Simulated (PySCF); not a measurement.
[Eu(CH3)3(H2O)]− at several levels of theory

Computed with PySCF 2.14.0 (density fitting, no spin-orbit coupling) at the geometry relaxed with PBE0:

```xyz
16
[Eu(CH3)3(H2O)]− (singlet in the valence; each metal's 4f electrons, 7 of them, lie in its core potential, out of spins and levels; a saddle point, relaxed within its symmetry)
Eu    0.3282   -0.3282   -0.2243
C     1.2368    1.9177    1.0413
H     2.0159    2.3411    0.3665
H     0.7478    2.8094    1.4909
H     1.8087    1.4744    1.8899
C    -1.9177   -1.2368    1.0413
H    -2.3411   -2.0159    0.3665
H    -1.4744   -1.8087    1.8899
H    -2.8094   -0.7478    1.4909
C     1.8651   -1.8651   -1.8570
H     1.7230   -1.7230   -2.9521
H     2.9583   -1.7144   -1.7024
H     1.7144   -2.9583   -1.7024
O    -1.5083    1.5083   -0.1324
H    -0.7260    1.8345    0.3898
H    -1.8345    0.7260    0.3898
```

```json
{"level": "PBE0", "basis": "Eu lcecp-0-SVP with ECP53, C def2-SVP, H def2-SVP, O def2-SVP", "state": "singlet", "HOMO (eV)": "–", "gap (eV)": "–", "charge on Eu1 (e)": "0.64", "population of f-type functions on Eu1 (polarisation alone where 4f lies in the core)": "0.02", "dipole about the centre of mass (D)": "0.57", "largest force component (eV/Å)": "0.01"}
{"level": "BLYP", "basis": "the same", "state": "singlet", "HOMO (eV)": "–", "gap (eV)": "–", "charge on Eu1 (e)": "0.41", "population of f-type functions on Eu1 (polarisation alone where 4f lies in the core)": "0.02", "dipole about the centre of mass (D)": "0.44", "largest force component (eV/Å)": "0.69"}
{"level": "PBE0", "basis": "Eu lcecp-0-TZVP with ECP53, C def2-TZVP, H def2-TZVP, O def2-TZVP", "state": "singlet", "HOMO (eV)": "–", "gap (eV)": "–", "charge on Eu1 (e)": "1.29", "population of f-type functions on Eu1 (polarisation alone where 4f lies in the core)": "0.02", "dipole about the centre of mass (D)": "0.48", "largest force component (eV/Å)": "0.27"}
```

In the lcecp rows the 4f levels are missing from HOMO and gap, and the state counts the valence alone.

Charges are Mulliken's, which hang on the basis. The relaxation used the grid (50, 194), these runs (75, 302) or, all-electron (x2c bases, spin-free X2C Hamiltonian), (99, 590).

(1) What does M06-L with Eu lcecp-0-SVP with ECP53, C def2-SVP, H def2-SVP, O def2-SVP give here?

An lcecp potential fixes the number of 4f electrons, so in runs with it no electron can move into or out of that shell.

## Answers

(1) state singlet, charge on Eu1 (e) 0.80, population of f-type functions on Eu1 (polarisation alone where 4f lies in the core) 0.02, dipole about the centre of mass (D) 0.48, largest force component (eV/Å) 0.10. Time: 33 s on 4 threads of Intel(R) Xeon(R) Processor @ 2.50GHz (Skylake/Cascade Lake), on a shared host, from an already converged density.
